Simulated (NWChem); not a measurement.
System: C2H6Al2Cl4O2; SMILES of its parts C[O][Al]([Cl])[Cl].C[O][Al]([Cl])[Cl]

Parts of the log:

```
             Northwest Computational Chemistry Package (NWChem) 7.3.0
             --------------------------------------------------------

 C2  symmetry detected

                             Geometry "geometry" -> ""
                             -------------------------

 Output coordinates in angstroms (scale by  1.889725989 to convert to a.u.)

  No.       Tag          Charge          X              Y              Z
 ---- ---------------- ---------- -------------- -------------- --------------
    1 Al                  13.0000     0.00000000     0.00000000     1.39312990
    2 Al                  13.0000     0.00000000     0.00000000    -1.39300910
    3 O                    8.0000     1.14127195     0.36786623     0.00005090
    4 C                    6.0000     2.34949964     1.12191037    -0.00018010
    5 H                    1.0000     2.38169150     1.76044576     0.89415090
    6 H                    1.0000     3.21309370     0.44168587    -0.00365510
    7 H                    1.0000     2.37826117     1.76536005    -0.89111410
    8 Cl                  17.0000    -0.39383356     1.75491179     2.48111890
    9 Cl                  17.0000     0.39383356    -1.75491179     2.48111890
   10 O                    8.0000    -1.14127195    -0.36786623     0.00005090
   11 C                    6.0000    -2.34949964    -1.12191037    -0.00018010
   12 H                    1.0000    -2.37826117    -1.76536005    -0.89111410
   13 H                    1.0000    -2.38169150    -1.76044576     0.89415090
   14 H                    1.0000    -3.21309370    -0.44168587    -0.00365510
   15 Cl                  17.0000    -0.39205843     1.75532090    -2.48108910
   16 Cl                  17.0000     0.39205843    -1.75532090    -2.48108910

 Effective nuclear repulsion energy (a.u.)    1202.8877411656

      Symmetry information
      --------------------

 Group name             C2
 Group number              4
 Group order               2
 No. of unique centers     9

                                 NWChem DFT Module
                                 -----------------

 Summary of "ao basis" -> "ao basis" (spherical)
 ------------------------------------------------------------------------------
       Tag                 Description            Shells   Functions and Types
 ---------------- ------------------------------  ------  ---------------------
 Al                          3-21g                   7       13   4s3p
 O                           3-21g                   5        9   3s2p
 C                           3-21g                   5        9   3s2p
 H                           3-21g                   2        2   2s
 Cl                          3-21g                   7       13   4s3p

      Symmetry analysis of basis
      --------------------------

        a          64
        b          62

            General Information
            -------------------
          SCF calculation type: DFT
          Wavefunction type:  closed shell.
          No. of atoms     :    16
          No. of electrons :   128
           Alpha electrons :    64
            Beta electrons :    64
          Charge           :     0
          Spin multiplicity:     1
          Use of symmetry is: on ; symmetry adaption is: on
          Maximum number of iterations: 150
          AO basis - number of functions:   126
                     number of shells:    74
          Convergence on energy requested:  1.00D-06
          Convergence on density requested:  1.00D-05
          Convergence on gradient requested:  5.00D-04

              XC Information
              --------------
                  TPSS metaGGA Exchange Functional  1.000
             TPSS03 metaGGA Correlation Functional  1.000

             Grid Information
             ----------------
          Grid used for XC integration:  medium
          Radial quadrature: Mura-Knowles
          Angular quadrature: Lebedev.
          Tag              B.-S. Rad. Rad. Pts. Rad. Cut. Ang. Pts.
          ---              ---------- --------- --------- ---------
          Al                  1.25       88          11.0       590
          O                   0.60       49          11.0       434
          C                   0.70       49          13.0       434
          H                   0.35       45          13.0       434
          Cl                  1.00       88          13.0       590
          Grid pruning is: on
          Number of quadrature shells:   585
          Spatial weights used:  Erf1

      Superposition of Atomic Density Guess
      -------------------------------------

 Sum of atomic energies:       -2536.89029983

      Non-variational initial energy
      ------------------------------

 Total energy =   -2540.288972
 1-e energy   =   -5910.581092
 2-e energy   =    2167.404379
 HOMO         =      -0.387371
 LUMO         =      -0.005860

      Symmetry analysis of molecular orbitals - initial
      -------------------------------------------------

  Numbering of irreducible representations:

     1 a           2 b

  Orbital symmetries:

     1 b           2 a           3 a           4 b           5 a
     6 a           7 a           8 b           9 a          10 b
    11 b          12 a          13 a          14 b          15 b
    16 a          17 b          18 a          19 a          20 b
    21 a          22 b          23 b          24 b          25 a
    26 a          27 a          28 a          29 a          30 b
    31 b          32 a          33 b          34 b          35 a
    36 b          37 a          38 a          39 a          40 b
    41 b          42 b          43 a          44 a          45 b
    46 b          47 b          48 a          49 a          50 a
    51 b          52 b          53 a          54 b          55 a
    56 b          57 a          58 a          59 b          60 b
    61 a          62 b          63 b          64 a          65 a
    66 a          67 b          68 a          69 b          70 b
    71 a          72 b          73 a          74 b

     ---------------------------------------------
      Total Density - Mulliken Population Analysis
     ---------------------------------------------

    Atom       Charge   Shell Charges
 -----------   ------   -------------------------------------------------------
    1 Al  13    11.31   2.00  1.98  5.86  0.51  0.73  0.11  0.11
    2 Al  13    11.31   2.00  1.98  5.86  0.51  0.73  0.11  0.11
    3 O    8     8.95   1.99  0.42  2.24  1.41  2.90
    4 C    6     6.18   1.99  0.39  1.38  1.05  1.37
    5 H    1     0.79   0.43  0.36
    6 H    1     0.79   0.43  0.36
    7 H    1     0.79   0.43  0.36
    8 Cl  17    17.60   2.00  1.96  5.91  1.13  3.16  0.89  2.56
    9 Cl  17    17.60   2.00  1.96  5.91  1.13  3.16  0.89  2.56
   10 O    8     8.95   1.99  0.42  2.24  1.41  2.90
   11 C    6     6.18   1.99  0.39  1.38  1.05  1.37
   12 H    1     0.79   0.43  0.36
   13 H    1     0.79   0.43  0.36
   14 H    1     0.79   0.43  0.36
   15 Cl  17    17.60   2.00  1.96  5.91  1.13  3.16  0.89  2.56
   16 Cl  17    17.60   2.00  1.96  5.91  1.13  3.16  0.89  2.56

   convergence    iter        energy       DeltaE   RMS-Dens  Diis-err
 ---------------- ----- ----------------- --------- --------- ---------
 d= 0,ls=0.0,diis     1  -2543.6160198692 -3.75D+03  1.57D-02  1.30D+00
 d= 0,ls=0.0,diis     2  -2543.6359788283 -2.00D-02  7.98D-03  1.11D+00
 d= 0,ls=0.0,diis     3  -2543.7587045062 -1.23D-01  1.96D-03  1.20D-01
 d= 0,ls=0.0,diis     4  -2543.7679876574 -9.28D-03  1.03D-03  1.44D-02
 d= 0,ls=0.0,diis     5  -2543.7699066765 -1.92D-03  1.38D-04  3.96D-04
  Resetting Diis
 d= 0,ls=0.0,diis     6  -2543.7699509544 -4.43D-05  3.34D-05  5.88D-06
 d= 0,ls=0.0,diis     7  -2543.7699520172 -1.06D-06  6.97D-06  1.51D-07
 d= 0,ls=0.0,diis     8  -2543.7699519992  1.80D-08  3.47D-06  3.88D-07

         Total DFT energy =    -2543.769951999231
      One electron energy =    -5913.080604649749
           Coulomb energy =     2347.094675144123
    Exchange-Corr. energy =     -180.671763659243
 Nuclear repulsion energy =     1202.887741165638

 Numeric. integr. density =      127.999988197860

                  Occupations of the irreducible representations
                  ----------------------------------------------

                     irrep           alpha         beta
                     --------     --------     --------
                     a                33.0         33.0
                     b                31.0         31.0

                       DFT Final Molecular Orbital Analysis
                       ------------------------------------

 Vector   62  Occ=2.000000D+00  E=-2.974131D-01  Symmetry=a
              MO Center= -1.2D-16, -3.1D-16,  1.8D-02, r^2= 8.8D+00
   Bfn.  Coefficient  Atom+Function         Bfn.  Coefficient  Atom+Function
  ----- ------------  ---------------      ----- ------------  ---------------
    57      0.260437   8 Cl px               70     -0.260437   9 Cl px
   107      0.257979  15 Cl px              120     -0.257979  16 Cl px
    61      0.218384   8 Cl px               74     -0.218384   9 Cl px
   111      0.216250  15 Cl px              124     -0.216250  16 Cl px
    34     -0.183581   3 O  py               84      0.183581  10 O  py

 Vector   63  Occ=2.000000D+00  E=-2.925168D-01  Symmetry=b
              MO Center= -3.2D-15,  6.6D-15, -9.8D-03, r^2= 1.1D+01
   Bfn.  Coefficient  Atom+Function         Bfn.  Coefficient  Atom+Function
  ----- ------------  ---------------      ----- ------------  ---------------
    59      0.230647   8 Cl pz               72     -0.230647   9 Cl pz
   109      0.231665  15 Cl pz              122     -0.231665  16 Cl pz
    58     -0.206284   8 Cl py               71     -0.206284   9 Cl py
   108      0.207043  15 Cl py              121      0.207043  16 Cl py
    62     -0.181308   8 Cl py               75     -0.181308   9 Cl py

 Vector   64  Occ=2.000000D+00  E=-2.903477D-01  Symmetry=b
              MO Center= -2.4D-15, -8.8D-15,  9.3D-03, r^2= 9.8D+00
   Bfn.  Coefficient  Atom+Function         Bfn.  Coefficient  Atom+Function
  ----- ------------  ---------------      ----- ------------  ---------------
    59      0.249537   8 Cl pz               72     -0.249537   9 Cl pz
   109     -0.248551  15 Cl pz              122      0.248551  16 Cl pz
    63      0.205124   8 Cl pz               76     -0.205124   9 Cl pz
   113     -0.204361  15 Cl pz              126      0.204361  16 Cl pz
    58     -0.150934   8 Cl py               71     -0.150934   9 Cl py

 Vector   65  Occ=0.000000D+00  E=-5.454170D-02  Symmetry=a
              MO Center=  2.4D-16, -2.0D-15,  5.9D-04, r^2= 7.6D+00
   Bfn.  Coefficient  Atom+Function         Bfn.  Coefficient  Atom+Function
  ----- ------------  ---------------      ----- ------------  ---------------
    10      0.794842   1 Al s                23      0.794662   2 Al s
    32     -0.427270   3 O  s                82     -0.427270  10 O  s
    60     -0.279756   8 Cl s                73     -0.279756   9 Cl s
   110     -0.279662  15 Cl s               123     -0.279662  16 Cl s
    62      0.234601   8 Cl py               75     -0.234601   9 Cl py

 Vector   66  Occ=0.000000D+00  E=-1.968516D-02  Symmetry=b
              MO Center= -1.7D-15, -1.3D-15,  1.2D-03, r^2= 6.9D+00
   Bfn.  Coefficient  Atom+Function         Bfn.  Coefficient  Atom+Function
  ----- ------------  ---------------      ----- ------------  ---------------
    11      0.458256   1 Al px               24      0.458420   2 Al px
    32     -0.434856   3 O  s                82      0.434856  10 O  s
    41     -0.379057   4 C  s                91      0.379057  11 C  s
     7      0.357562   1 Al px               20      0.357413   2 Al px
    61     -0.160634   8 Cl px               74     -0.160634   9 Cl px

 Vector   67  Occ=0.000000D+00  E=-1.032477D-02  Symmetry=a
              MO Center= -5.0D-17,  1.1D-15,  1.4D-04, r^2= 8.8D+00
   Bfn.  Coefficient  Atom+Function         Bfn.  Coefficient  Atom+Function
  ----- ------------  ---------------      ----- ------------  ---------------
    10      0.830073   1 Al s                23     -0.830403   2 Al s
    13      0.395572   1 Al pz               26      0.395109   2 Al pz
    60     -0.364302   8 Cl s                73     -0.364302   9 Cl s
   110      0.364253  15 Cl s               123      0.364253  16 Cl s
    62      0.293020   8 Cl py               75     -0.293020   9 Cl py

     ---------------------------------------------
      Total Density - Mulliken Population Analysis
     ---------------------------------------------

    Atom       Charge   Shell Charges
 -----------   ------   -------------------------------------------------------
    1 Al  13    11.83   2.00  1.97  5.86  0.63  1.21  0.02  0.15
    2 Al  13    11.83   2.00  1.97  5.86  0.63  1.21  0.02  0.15
    3 O    8     8.72   1.98  0.41  2.16  1.45  2.72
    4 C    6     6.32   1.99  0.38  1.61  1.05  1.29
    5 H    1     0.76   0.48  0.28
    6 H    1     0.77   0.48  0.28
    7 H    1     0.76   0.48  0.28
    8 Cl  17    17.42   2.00  1.95  5.89  1.14  3.09  0.93  2.41
    9 Cl  17    17.42   2.00  1.95  5.89  1.14  3.09  0.93  2.41
   10 O    8     8.72   1.98  0.41  2.16  1.45  2.72
   11 C    6     6.32   1.99  0.38  1.61  1.05  1.29
   12 H    1     0.76   0.48  0.28
   13 H    1     0.76   0.48  0.28
   14 H    1     0.77   0.48  0.28
   15 Cl  17    17.42   2.00  1.95  5.89  1.14  3.09  0.93  2.41
   16 Cl  17    17.42   2.00  1.95  5.89  1.14  3.09  0.93  2.41

     -------------------------------------------
      Total Density - Lowdin Population Analysis
     -------------------------------------------

    Atom       Charge   Shell Charges
 -----------   ------   -------------------------------------------------------
    1 Al  13    12.42   2.00  1.95  5.81  0.50  1.23  0.26  0.68
    2 Al  13    12.42   2.00  1.95  5.81  0.50  1.23  0.26  0.68
    3 O    8     8.38   1.98  0.55  2.15  0.98  2.73
    4 C    6     6.05   1.97  0.43  1.51  0.59  1.55
    5 H    1     0.89   0.48  0.41
    6 H    1     0.90   0.48  0.42
    7 H    1     0.89   0.48  0.41
    8 Cl  17    17.24   2.00  1.95  5.84  1.03  2.96  0.84  2.61
    9 Cl  17    17.24   2.00  1.95  5.84  1.03  2.96  0.84  2.61
   10 O    8     8.38   1.98  0.55  2.15  0.98  2.73
   11 C    6     6.05   1.97  0.43  1.51  0.59  1.55
   12 H    1     0.89   0.48  0.41
   13 H    1     0.89   0.48  0.41
   14 H    1     0.90   0.48  0.42
   15 Cl  17    17.24   2.00  1.95  5.84  1.03  2.96  0.84  2.61
   16 Cl  17    17.24   2.00  1.95  5.84  1.03  2.96  0.84  2.61

     Multipole analysis of the density
     ---------------------------------

     L   x y z        total         alpha         beta         nuclear
     -   - - -        -----         -----         ----         -------
     0   0 0 0     -0.000000    -64.000000    -64.000000    128.000000

     1   1 0 0     -0.000000     -0.000000     -0.000000      0.000000
     1   0 1 0     -0.000000     -0.000000     -0.000000      0.000000
     1   0 0 1      0.000094      0.000047      0.000047      0.000000

     2   2 0 0    -63.068271   -283.091711   -283.091711    503.115151
     2   1 1 0      8.757381    -15.391148    -15.391148     39.539678
     2   1 0 1      0.000000      0.000000      0.000000      0.000000
     2   0 2 0    -84.641637   -470.063579   -470.063579    855.485521
     2   0 1 1     -0.000000     -0.000000     -0.000000      0.000000
     2   0 0 2    -91.881124   -889.146617   -889.146617   1686.412109
```

Level: TPSS/3-21G. Coordinates come from a PBE0/def2-SVP optimisation. Not confirmed as a minimum by frequencies.

### Question
Reconstruct the input file.

### Answer
This is not unique; one that fits is the input that was run:
```
start job
memory heap 200 mb stack 900 mb global 1100 mb
geometry units angstroms noautoz
  Al     0.000000     0.000000     1.391461
  Al     0.000000     0.000000    -1.394678
  O      1.199069    -0.007794    -0.001618
  C      2.582591     0.330235    -0.001849
  H      2.813006     0.926618     0.892482
  H      3.189914    -0.586094    -0.005324
  H      2.811286     0.932359    -0.892783
  Cl     0.175180     1.790009     2.479450
  Cl    -0.175180    -1.790009     2.479450
  O     -1.199069     0.007794    -0.001618
  C     -2.582591    -0.330235    -0.001849
  H     -2.811286    -0.932359    -0.892783
  H     -2.813006    -0.926618     0.892482
  H     -3.189914     0.586094    -0.005324
  Cl     0.176994     1.789842    -2.482758
  Cl    -0.176994    -1.789842    -2.482758
end
basis spherical
  Al library 3-21g
  O library 3-21g
  C library 3-21g
  H library 3-21g
  Cl library 3-21g
end
dft
  xc xtpss03 ctpss03
  iterations 150
  mulliken
end
task dft energy
```
